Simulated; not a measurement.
Values are calculated unless marked as measured or tabulated.
The praseodymium ion Pr2+, configuration [Xe] 4f2.75 6s0.25 (fractional occupations, a model configuration).

Code: a radial shooting solver on a logarithmic mesh with Libxc functionals. Model: scalar-relativistic Kohn-Sham, PBE, spin-unpolarised, spherical densities, finite nucleus; Fermi nuclear charge, rms radius 4.8919 fm.

Energy parts (eV):
total: -251331.18
kinetic: 266908.90
electron-nucleus: -608902.66
Hartree: 96523.03
exchange-correlation: -5860.45

Orbitals (lengths in bohr, moments of r in powers of bohr; <r^-3> diverges for s and p1/2):
orbital  occ.  eigenvalue (eV)  <r^-3>
1s          2        -41827.00       -
2s          2        -6741.539       -
2p          6        -6034.009    8482
3s          2        -1466.173       -
3p          6        -1242.040    1713
3d         10        -927.3122   234.3
4s          2        -303.3066       -
4p          6        -230.0579   369.8
4d         10        -125.2743   41.55
5s          2         -53.1506       -
5p          6         -35.3386   51.56
4f       2.75         -15.6381   4.470
5d          0         -14.2740   2.935
6s       0.25         -13.7398       -
6p          0         -10.0809   7.457

The highest occupied level is 6s at -13.740 eV. The configuration is held as typed, so some empty levels lie below it. The electron density at the nucleus is 4.336e+05 e/bohr^3 (large components only). Summed over all electrons, <r^2> = 45.33 bohr^2, which gives a Langevin (diamagnetic) susceptibility term of -35.9 x 10^-6 cm^3/mol. The density falls to 0.001 e/bohr^3 at r = 3.82 bohr.

The calculation behind this took 0.14 s of wall time on one thread (processor not recorded).
